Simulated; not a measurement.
Reactions of CH₆GaN (`[CH3][GaH][NH2]`).

Calculated with an electronic-structure code (gas phase, PBE0-D4/def2-TZVP geometries, no zero-point term in ΔE). CCSD(T)/CBS adds triple-zeta CCSD(T) − MP2 to the extrapolated MP2 energy (def2 sets, frozen cores). This one scheme is used for every species. Functionals use def2-TZVPP. For Ga, Ge outer-core shells are correlated without core-valence functions, which leaves a few kJ/mol of doubt a bond. Scalar relativity is left out up to krypton. One conformer a species, not always the lowest.

| reaction | MP2/CBS(def2) (kcal/mol) | ωB97X-V (kcal/mol) | CCSD(T)/CBS(def2) (kcal/mol) |
| --- | --- | --- | --- |
| `[CH3][GaH][NH2]` + `CF` → `[CH3][GaH][CH2]F` + NH₃ | 20.3 | 18.8 | 19.6 |
| `[CH3][GaH][NH2]` + `O[SiH3]` → `[NH2][GaH][O][SiH3]` + CH₄ | -22.4 | -23.0 | -22.2 |
| `[CH3][GaH][NH2]` + `C#C` → `C#[C][GaH][CH3]` + NH₃ | 2.2 | 2.1 | 2.3 |
| `[CH3][GaH][NH2]` + `NBCN` → `CNBCN` + `[NH2][GaH2]` | 17.8 | 14.5 | 16.5 |
| `[CH3][GaH][NH2]` + `[Cl][AlH][GeH3]` → `[CH3][GeH2][AlH][Cl]` + `[NH2][GaH2]` | 2.3 | 1.5 | 2.4 |

Largest T1 diagnostic: 0.014, for `[NH2][GaH2]`.

Wall-clock times of runs on species here: CCSD(T)/def2-TZVPP single point (14 runs), 0.55 s to 3.3 min each. They ran on 2 to 4 threads of various AMD EPYC, Arm Neoverse and Intel Xeon processors (where recorded). Some shared hosts; development build.
